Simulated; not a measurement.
trans-[Co(CN)2(NH3)4]+ (C2H12CoN6⁺). The state is a singlet with charge 1. Geometry r2SCAN-D4/def2-SVP, basis def2-TZVP.

```csv
run,HOMO (eV),LUMO (eV)
A,-10.61,-7.65
B,-12.16,-6.36
C,-10.07,-7.71
D,-10.13,-7.85
E,-13.62,-5.23
```

Problem. The runs used BLYP, CAM-B3LYP, PBE, PBE0, r2SCAN. Estimate which is which.

Solution. A r2SCAN (0 % exact exchange); B PBE0 (25 % exact exchange); C BLYP (0 % exact exchange); D PBE (0 % exact exchange); E CAM-B3LYP (range-separated). Exact exchange lowers occupied and raises empty levels; among semilocal functionals meta-GGAs tend to open the gap a little, and such runs are hard to tell apart. The gap grows from 2.28 eV (PBE) to 8.40 eV (CAM-B3LYP). The restricted singlet is unstable towards broken spin symmetry in Hartree–Fock (as tested in another run); at r2SCAN-D4/def2-TZVP, PBE0-D4/def2-TZVP, BLYP-D4/def2-TZVP, PBE-D4/def2-TZVP and others this wasn't settled.

Cost: 5 timed runs behind this (inputs of 21 atoms) needed 9 to 18 s of wall time each (median 16 s), on 4 threads of Arm Neoverse V2. The hosts were shared, so the times are rough. The program was a development build.
